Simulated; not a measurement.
Consider the cleavage of the In–Si bond: `C[SiH](N)[InH2]` + `N=C=O` → `O=C=[N][InH2]` + `C[SiH2]N`.

Calculated with an electronic-structure code (gas phase, PBE0-D4/def2-TZVP geometries, no zero-point term in ΔE). CBS: MP2 limit from def2 TZ/QZ plus the TZ coupled-cluster correction, frozen cores. This one scheme is used for every species. DFT in def2-TZVPP. def2 core potentials past Kr. For In outer-core shells are correlated without core-valence functions, which leaves a few kJ/mol of doubt a bond. One conformer a species, not always the lowest.

`C[SiH](N)[InH2]`:

```xyz
12

C     1.060    0.187   -1.411
Si   -0.266   -0.391   -0.220
N    -1.639    0.651   -0.395
In    0.440   -0.329    2.257
H     1.938   -0.461   -1.352
H     0.692    0.156   -2.441
H     1.371    1.211   -1.194
H    -0.543   -1.827   -0.574
H    -2.344    0.661    0.325
H    -2.066    0.761   -1.304
H     2.054   -0.673    2.793
H    -0.697    0.052    3.515
```

`N=C=O`:

```xyz
4

N     0.582    0.396    0.303
C    -0.410   -0.258    0.082
O    -1.382   -0.889    0.010
H     1.211    0.751   -0.395
```

`O=C=[N][InH2]`:

Cartesian coordinates in Å:
```
O -2.615 -0.934 -0.711
C -1.627 -0.619 -0.168
N -0.640 -0.313 0.444
In 1.236 0.461 0.191
H 2.052 0.580 1.679
H 1.594 0.825 -1.435
```

`C[SiH2]N`:

Z-matrix (Å, degrees):
```
C
Si 1 1.871
H 1 1.093 2 111.2
H 1 1.094 2 110.5 3 119.8
H 1 1.093 2 111.2 3 -120.4
N 2 1.720 1 116.4 3 60.2
H 2 1.489 1 108.4 3 -179.4
H 2 1.489 1 108.4 3 -60.3
H 6 1.007 2 120.7 1 73.7
H 6 1.007 2 120.7 1 -73.5
```

| level | ΔE (kJ/mol) |
| --- | --- |
| ωB97X-V | -64.7 |
| B2PLYP | -68.7 |

Problem. What does CCSD(T)/CBS give? (Estimate.)

Solution. Computed: -66.3 kJ/mol. The listed levels differ from it by 1.6, -2.4 kJ/mol.

Largest T1 diagnostic among the species: 0.018.

From PBE to PBE0 (25 % exact exchange), in def2-TZVPP and without D4, ΔE moves by −6.2 kJ/mol. The D4 term adds +4.5 kJ/mol with B3LYP and +2.7 kJ/mol with PBE0; it sums over pairs of atoms, weighted by their polarisabilities, and B3LYP, whose exchange is more repulsive, gets the larger term. In def2-TZVPP, CCSD(T) changes the Hartree–Fock value by +24.1 kJ/mol (the triples alone add +2.1 kJ/mol) and MP2 changes it by +20.4 kJ/mol.

CCSD(T)/CBS has its own doubt, a few kJ/mol and more with outer-core shells, so smaller differences from it don't rank the levels.

B3LYP here is the variant with VWN-RPA as its local correlation; programs differ in this.

Wall-clock times of runs on species here (4 to 12 atoms): PBE0-D4/def2-TZVPP single point (4 runs), 0.8 to 6 s each; wB97X-V/def2-TZVPP single point (4 runs), 1.9 to 16 s each; PBE0-D4/def2-TZVP relaxation (4 runs), 13 s to 2.3 min each; CCSD(T)/def2-TZVPP single point (4 runs), 3.2 s to 6.7 min each; PBE0-D4/def2-TZVP vibrational analysis (4 runs), 16 s to 5.2 min each. They ran on 2 to 4 threads of Arm Neoverse N1 or Intel Xeon 6975P-C (where recorded). Some hosts were shared, so the times are rough. The program was a development build.
